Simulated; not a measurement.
Reaction (hydrogenolysis of a B–C bond): `CBC=S` + H₂ → `BC` + `C=S`

Gas-phase electronic energies from the program, PBE0-D4/def2-TZVP geometries. CCSD(T)/CBS is the MP2 limit (def2-TZVPP, def2-QZVPP) plus CCSD(T) − MP2 in def2-TZVPP, frozen cores. This one scheme is used for every species. Functionals use def2-TZVPP. One conformer a species, not always the lowest.

`CBC=S`:

Z-matrix (Å, degrees):
```
C
B 1 1.567
H 1 1.091 2 114.4
H 1 1.099 2 107.2 3 -119.4
H 1 1.093 2 111.9 3 124.8
C 2 1.533 1 122.9 3 13.1
S 2 2.365 1 115.5 3 -35.7
H 2 1.200 1 120.7 3 -170.0
H 6 1.088 2 138.4 1 86.5
```

H₂:

Z-matrix (Å, degrees):
```
H
H 1 0.746
```

`BC`:

Z-matrix (Å, degrees):
```
C
B 1 1.548
H 1 1.091 2 115.2
H 1 1.105 2 103.3 3 -114.8
H 1 1.091 2 115.2 3 130.4
H 2 1.199 1 120.9 3 -157.0
H 2 1.199 1 120.9 3 26.7
```

`C=S`:

Cartesian coordinates in Å:
```
C 0.052 0.074 -0.062
S -0.705 -1.007 0.841
H -0.468 0.671 -0.812
H 1.122 0.262 0.032
```

(1) Is it downhill or uphill in electronic energy at CCSD(T)/CBS, and by how much? (Best estimate.)

(2) What do these levels give: LDA (SPW92), B97M-V, CAM-B3LYP-D4, ωB97X-V, PBE, revPBE, r2SCANh, LC-ωPBE, RPA@PBE/def2-TZVPP, CCSD/def2-TZVPP, CCSD(T)/def2-TZVPP, HF/def2-QZVPP? (Estimate.)

Largest T1 diagnostic among the species: 0.019.

Results:

(1) The program gave: Uphill: ΔE = +7.5 kJ/mol.

(2) The program gave: LDA (SPW92) 39.1, B97M-V 14.4, CAM-B3LYP-D4 1.2, ωB97X-V 2.1, PBE 22.7, revPBE 16.1, r2SCANh 18.5, LC-ωPBE 0.2, RPA@PBE/def2-TZVPP 0.4, CCSD/def2-TZVPP -4.7, CCSD(T)/def2-TZVPP 5.2, HF/def2-QZVPP -36.3 kJ/mol.

From PBE to PBE0 (25 % exact exchange), in def2-TZVPP and without D4, ΔE moves by −11.5 kJ/mol. In def2-TZVPP, CCSD(T) changes the Hartree–Fock value by +41.2 kJ/mol (the triples alone add +9.9 kJ/mol) and MP2 changes it by +49.5 kJ/mol. Leaving LDA and LC-ωPBE aside and taking each functional with its dispersion term where it has one, the values, not all of them listed here, spread over 35.0 kJ/mol, from BHLYP-D4 to revPBE-D4. LDA lies +16.5 kJ/mol from PBE without D4.

Wall times of runs on species here (2 to 9 atoms): revPBE-D4/def2-TZVPP single point (4 runs), 0.1 to 1.9 s each; CAM-B3LYP-D4/def2-TZVPP single point (4 runs), 0.1 to 3.1 s each; CCSD(T)/def2-TZVPP single point (4 runs), 0.1 to 56 s each; PBE0-D4/def2-TZVP vibrational analysis (4 runs), 0.15 to 98 s each. They ran on 2 threads of Arm Neoverse V1 or Arm Neoverse V2 (where recorded). Some hosts were shared, and the program was a development build.
